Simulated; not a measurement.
Someone proposes this structure and relaxes it. Disiloxane, multiplicity 3.

```xyz
9

Si     1.5542    -0.3079     0.0785
O      0.0075    -0.1398    -0.2855
Si    -1.5538     0.3031    -0.0723
H      2.0578    -0.9407    -1.1044
H      2.1439     1.0273     0.3249
H      1.6304    -1.1546     1.2850
H     -2.0951    -0.4397     1.0356
H     -2.1365    -0.0775    -1.3860
H     -1.6084     1.7298     0.1241
```
Charge 0, spin multiplicity 3.

Task: What does the optimisation end at, by PBE0/def2-TZVP, unrestricted?

Result: After 61 energy evaluations the energy has fallen by 66.1 kcal/mol and it ends as separated H5OSi2 + H (closest contact H4···H8 3.5 Å), SMILES [H].[SiH2]O[SiH3]. Against the intended bonding: No longer counted as bonds: Si3–H8 (1.49 → 5.15 Å). The end point (C1): not proven a minimum (small imaginary modes left: 15i cm⁻¹).

Final geometry:
```xyz
9

Si     1.3121    -0.2275     0.1366
O     -0.2504    -0.1243     0.6173
Si    -1.6574     0.7106     0.5830
H      1.3760    -0.5311    -1.3160
H      2.0145     1.0559     0.3982
H      1.9591    -1.3180     0.9045
H     -2.5936     0.0713     1.5497
H     -0.7457    -1.7726    -3.8336
H     -1.4147     2.1358     0.9602
```

At this level the state lies 92.5 kcal/mol above the end found at multiplicity 1. At the end point <S²> = 2.00. Which piece holds the spin is not read from the run. Distances between the pieces and their soft modes are only loosely converged. Bonds are judged by distance (1.2 times the sum of covalent radii, 1.32 for bridging hydrogen, 1.5 where pieces are held stiffly; atoms across a flat four-ring of two O, N, S or halogen bridges, and doubly bridged s-block atoms, are not joined).
